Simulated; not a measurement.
The geometry has C3v symmetry (within 0.05 Å) and had no frequency check at the DFT level, so a distortion to lower symmetry isn't ruled out.

## Ga22N22H42 nanodot (charge 0, multiplicity 1)

Level of theory: the program with PBE-D3(BJ)/def2-SVP.

```yaml
HOMO: -5.35 eV
dipole_moment: 22.75 D
LUMO: -1.93 eV
HOMO–LUMO gap: 3.43 eV
total_energy: -43564.2311 Ha
```

Bonded distances (Å): Ga1–N2 2.049, Ga1–N3 1.952, Ga1–N4 1.952, Ga1–N6 1.952, N2–Ga5 1.933, N2–Ga7 1.932, N2–Ga8 1.932, N3–Ga9 1.955, N3–Ga13 1.955, N3–Ga22 2.010, N4–Ga10 1.955, N4–Ga14 1.955, N4–Ga23 2.010, Ga5–N11 1.942, Ga5–N12 1.942, Ga5–N29 2.013, N6–Ga17 1.955, N6–Ga18 1.955, N6–Ga24 2.010, Ga7–N15 1.942, Ga7–N19 1.942, Ga7–N30 2.014, Ga8–N16 1.942, Ga8–N20 1.942, Ga8–N31 2.014, Ga9–N11 2.074, Ga9–N21 1.956, Ga9–H45 1.578, Ga10–N12 2.074, Ga10–N21 1.955, Ga10–H46 1.578, N11–Ga25 1.958, N11–H47 1.032, N12–Ga26 1.958, N12–H48 1.032, Ga13–N15 2.075, Ga13–N27 1.956, Ga13–H49 1.578, Ga14–N16 2.074, Ga14–N28 1.956, Ga14–H50 1.578, N15–Ga25 1.958, N15–H51 1.032, N16–Ga26 1.958, N16–H52 1.032, Ga17–N19 2.075, Ga17–N27 1.955, Ga17–H53 1.578, Ga18–N20 2.075, Ga18–N28 1.956, Ga18–H54 1.578, N19–Ga32 1.958, N19–H55 1.032, N20–Ga32 1.958, N20–H56 1.032, N21–Ga39 2.056, N21–H57 1.032, Ga22–N33 1.977, Ga22–N34 1.977, Ga22–H58 1.580, Ga23–N33 1.978, Ga23–N35 1.977, Ga23–H59 1.580, Ga24–N34 1.977, Ga24–N35 1.978, Ga24–H60 1.580, Ga25–N42 2.053, Ga25–H61 1.572, Ga26–N43 2.053, Ga26–H62 1.572, N27–Ga40 2.056, N27–H63 1.032, N28–Ga41 2.056, N28–H64 1.032, N29–Ga36 1.978, N29–Ga37 1.978, N29–H65 1.033, N30–Ga36 1.978, N30–Ga38 1.979, N30–H66 1.033, N31–Ga37 1.978, N31–Ga38 1.978, N31–H67 1.033, Ga32–N44 2.053, Ga32–H68 1.572, N33–Ga39 2.014, N33–H69 1.034, N34–Ga40 2.014, N34–H70 1.034, N35–Ga41 2.014, N35–H71 1.034, Ga36–N42 2.000, Ga36–H72 1.578, Ga37–N43 2.000, Ga37–H73 1.578, Ga38–N44 2.000, Ga38–H74 1.578, Ga39–H75 1.587, Ga39–H76 1.587, Ga40–H77 1.587, Ga40–H78 1.587, Ga41–H79 1.587, Ga41–H80 1.587, N42–H81 1.032, N42–H82 1.032, N43–H83 1.032, N43–H84 1.032, N44–H85 1.032, N44–H86 1.032. Angles (°): N2–Ga1–N3 107.0, N2–Ga1–N4 107.0, N2–Ga1–N6 107.0, N3–Ga1–N4 111.8, N3–Ga1–N6 111.8, N4–Ga1–N6 111.8, Ga1–N2–Ga5 108.7, Ga1–N2–Ga7 108.7, Ga1–N2–Ga8 108.7, Ga5–N2–Ga7 110.2, Ga5–N2–Ga8 110.2, Ga7–N2–Ga8 110.2, Ga1–N3–Ga9 113.9, Ga1–N3–Ga13 113.9, Ga1–N3–Ga22 109.4, Ga9–N3–Ga13 108.7, Ga9–N3–Ga22 105.0, Ga13–N3–Ga22 105.1, Ga1–N4–Ga10 113.9, Ga1–N4–Ga14 113.9, Ga1–N4–Ga23 109.4, Ga10–N4–Ga14 108.7, Ga10–N4–Ga23 105.0, Ga14–N4–Ga23 105.0, N2–Ga5–N11 109.2, N2–Ga5–N12 109.2, N2–Ga5–N29 107.3, N11–Ga5–N12 112.6, N11–Ga5–N29 109.2, N12–Ga5–N29 109.2, Ga1–N6–Ga17 113.9, Ga1–N6–Ga18 113.9, Ga1–N6–Ga24 109.4, Ga17–N6–Ga18 108.7, Ga17–N6–Ga24 105.1, Ga18–N6–Ga24 105.1, N2–Ga7–N15 109.1, N2–Ga7–N19 109.2, N2–Ga7–N30 107.3, N15–Ga7–N19 112.6, N15–Ga7–N30 109.3, N19–Ga7–N30 109.2, N2–Ga8–N16 109.2, N2–Ga8–N20 109.2, N2–Ga8–N31 107.3, N16–Ga8–N20 112.6, N16–Ga8–N31 109.2, N20–Ga8–N31 109.3, N3–Ga9–N11 103.6, N3–Ga9–N21 106.9, N3–Ga9–H45 118.3, N11–Ga9–N21 105.9, N11–Ga9–H45 104.4, N21–Ga9–H45 116.1, N4–Ga10–N12 103.6, N4–Ga10–N21 106.9, N4–Ga10–H46 118.3, N12–Ga10–N21 105.9, N12–Ga10–H46 104.4, N21–Ga10–H46 116.2, Ga5–N11–Ga9 111.5, Ga5–N11–Ga25 116.6, Ga5–N11–H47 110.6, Ga9–N11–Ga25 105.8, Ga9–N11–H47 103.4, Ga25–N11–H47 108.1, Ga5–N12–Ga10 111.5, Ga5–N12–Ga26 116.6, Ga5–N12–H48 110.6, Ga10–N12–Ga26 105.7, Ga10–N12–H48 103.4, Ga26–N12–H48 108.1, N3–Ga13–N15 103.7, N3–Ga13–N27 107.0, N3–Ga13–H49 118.3, N15–Ga13–N27 105.9, N15–Ga13–H49 104.4, N27–Ga13–H49 116.1, N4–Ga14–N16 103.7, N4–Ga14–N28 107.0, N4–Ga14–H50 118.4, N16–Ga14–N28 105.9, N16–Ga14–H50 104.3, N28–Ga14–H50 116.1, Ga7–N15–Ga13 111.5, Ga7–N15–Ga25 116.6, Ga7–N15–H51 110.6, Ga13–N15–Ga25 105.7, Ga13–N15–H51 103.3, Ga25–N15–H51 108.1, Ga8–N16–Ga14 111.5, Ga8–N16–Ga26 116.6, Ga8–N16–H52 110.6, Ga14–N16–Ga26 105.7, Ga14–N16–H52 103.3, Ga26–N16–H52 108.1, N6–Ga17–N19 103.6, N6–Ga17–N27 106.9, N6–Ga17–H53 118.4, N19–Ga17–N27 105.9, N19–Ga17–H53 104.3, N27–Ga17–H53 116.2, N6–Ga18–N20 103.7, N6–Ga18–N28 106.9, N6–Ga18–H54 118.3, N20–Ga18–N28 105.9, N20–Ga18–H54 104.4, N28–Ga18–H54 116.2, Ga7–N19–Ga17 111.5, Ga7–N19–Ga32 116.6, Ga7–N19–H55 110.6, Ga17–N19–Ga32 105.7, Ga17–N19–H55 103.3, Ga32–N19–H55 108.1, Ga8–N20–Ga18 111.5, Ga8–N20–Ga32 116.6, Ga8–N20–H56 110.6, Ga18–N20–Ga32 105.7, Ga18–N20–H56 103.4, Ga32–N20–H56 108.2, Ga9–N21–Ga10 119.1, Ga9–N21–Ga39 108.7, Ga9–N21–H57 108.4, Ga10–N21–Ga39 108.7, Ga10–N21–H57 108.4, Ga39–N21–H57 102.3, N3–Ga22–N33 104.2, N3–Ga22–N34 104.2, N3–Ga22–H58 112.3, N33–Ga22–N34 108.7, N33–Ga22–H58 113.4, N34–Ga22–H58 113.4, N4–Ga23–N33 104.2, N4–Ga23–N35 104.2, N4–Ga23–H59 112.2, N33–Ga23–N35 108.7, N33–Ga23–H59 113.3, N35–Ga23–H59 113.4, N6–Ga24–N34 104.2, N6–Ga24–N35 104.2, N6–Ga24–H60 112.4, N34–Ga24–N35 108.7, N34–Ga24–H60 113.3, N35–Ga24–H60 113.3, N11–Ga25–N15 103.9, N11–Ga25–N42 103.7, N11–Ga25–H61 118.7, N15–Ga25–N42 103.7, N15–Ga25–H61 118.7, N42–Ga25–H61 106.2, N12–Ga26–N16 103.9, N12–Ga26–N43 103.7, N12–Ga26–H62 118.8, N16–Ga26–N43 103.8, N16–Ga26–H62 118.6, N43–Ga26–H62 106.2, Ga13–N27–Ga17 119.1, Ga13–N27–Ga40 108.7, Ga13–N27–H63 108.3, Ga17–N27–Ga40 108.7, Ga17–N27–H63 108.4, Ga40–N27–H63 102.3, Ga14–N28–Ga18 119.1, Ga14–N28–Ga41 108.7, Ga14–N28–H64 108.3, Ga18–N28–Ga41 108.7, Ga18–N28–H64 108.4, Ga41–N28–H64 102.3, Ga5–N29–Ga36 114.2, Ga5–N29–Ga37 114.2, Ga5–N29–H65 107.7, Ga36–N29–Ga37 107.6, Ga36–N29–H65 106.2, Ga37–N29–H65 106.3, Ga7–N30–Ga36 114.2, Ga7–N30–Ga38 114.2, Ga7–N30–H66 107.6, Ga36–N30–Ga38 107.7, Ga36–N30–H66 106.3, Ga38–N30–H66 106.3, Ga8–N31–Ga37 114.2, Ga8–N31–Ga38 114.2, Ga8–N31–H67 107.6, Ga37–N31–Ga38 107.7, Ga37–N31–H67 106.3, Ga38–N31–H67 106.3, N19–Ga32–N20 103.9, N19–Ga32–N44 103.8, N19–Ga32–H68 118.6, N20–Ga32–N44 103.6, N20–Ga32–H68 118.8, N44–Ga32–H68 106.2, Ga22–N33–Ga23 117.5, Ga22–N33–Ga39 111.6, Ga22–N33–H69 105.6, Ga23–N33–Ga39 111.5, Ga23–N33–H69 105.7, Ga39–N33–H69 103.6, Ga22–N34–Ga24 117.5, Ga22–N34–Ga40 111.6, Ga22–N34–H70 105.6, Ga24–N34–Ga40 111.5, Ga24–N34–H70 105.6, Ga40–N34–H70 103.6, Ga23–N35–Ga24 117.5, Ga23–N35–Ga41 111.6, Ga23–N35–H71 105.6, Ga24–N35–Ga41 111.6, Ga24–N35–H71 105.6, Ga41–N35–H71 103.6, N29–Ga36–N30 102.5, N29–Ga36–N42 105.9, N29–Ga36–H72 115.5, N30–Ga36–N42 106.0, N30–Ga36–H72 115.6, N42–Ga36–H72 110.5, N29–Ga37–N31 102.5, N29–Ga37–N43 106.0, N29–Ga37–H73 115.5, N31–Ga37–N43 105.9, N31–Ga37–H73 115.5, N43–Ga37–H73 110.5, N30–Ga38–N31 102.4, N30–Ga38–N44 106.0, N30–Ga38–H74 115.5, N31–Ga38–N44 105.9, N31–Ga38–H74 115.6, N44–Ga38–H74 110.5, N21–Ga39–N33 98.8, N21–Ga39–H75 106.6, N21–Ga39–H76 106.7, N33–Ga39–H75 109.7, N33–Ga39–H76 109.7, H75–Ga39–H76 122.5, N27–Ga40–N34 98.8, N27–Ga40–H77 106.7, N27–Ga40–H78 106.6, N34–Ga40–H77 109.7, N34–Ga40–H78 109.8, H77–Ga40–H78 122.5, N28–Ga41–N35 98.8, N28–Ga41–H79 106.6, N28–Ga41–H80 106.7, N35–Ga41–H79 109.7, N35–Ga41–H80 109.7, H79–Ga41–H80 122.5, Ga25–N42–Ga36 118.9, Ga25–N42–H81 107.9, Ga25–N42–H82 107.9, Ga36–N42–H81 108.9, Ga36–N42–H82 108.8, H81–N42–H82 103.4, Ga26–N43–Ga37 118.9, Ga26–N43–H83 107.9, Ga26–N43–H84 107.9, Ga37–N43–H83 108.9, Ga37–N43–H84 108.8, H83–N43–H84 103.4, Ga32–N44–Ga38 118.9, Ga32–N44–H85 108.0, Ga32–N44–H86 107.8, Ga38–N44–H85 108.8, Ga38–N44–H86 108.9, H85–N44–H86 103.4.
